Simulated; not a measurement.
Th, configuration [Rn] 6d1.5 7s2 7p0.5 (fractional occupations, a model configuration). Method: Dirac Kohn-Sham, BLYP, spin-unpolarised, spherical densities, finite nucleus; open shells fill j = l - 1/2 first; Fermi nuclear charge, rms radius 5.7848 fm; computed with a radial shooting solver on a logarithmic mesh with Libxc functionals.

Spin-orbit splittings of the eigenvalues, e(l+1/2) - e(l-1/2), with zeta = 2 splitting/(2l+1) and mean radii in bohr:

shell  occ.  splitting (eV)  zeta (eV)  <r> j=l-1/2  <r> j=l+1/2
2p        6               ?          ?      0.04745      0.05741
3p        6           786.3      524.2       0.1430       0.1610
3d       10           161.4      64.56       0.1390       0.1443
4p        6           202.7      135.1       0.3303       0.3664
4d       10           37.49      15.00       0.3643       0.3753
4f       14           9.557      2.731       0.3677       0.3732
5p        6           46.49      30.99       0.7287       0.8078
5d       10           6.838      2.735       0.9139       0.9423
6p        6           7.888      5.259        1.717        1.942
6d      1.5          0.5452     0.2181        2.996        3.161
7p      0.5          0.6217     0.4145        5.265        6.186

Estimate the 2p splitting.

Answer. 3433 eV (zeta = 2289 eV).

The calculation behind this needed 0.34 s on one thread (processor not recorded).
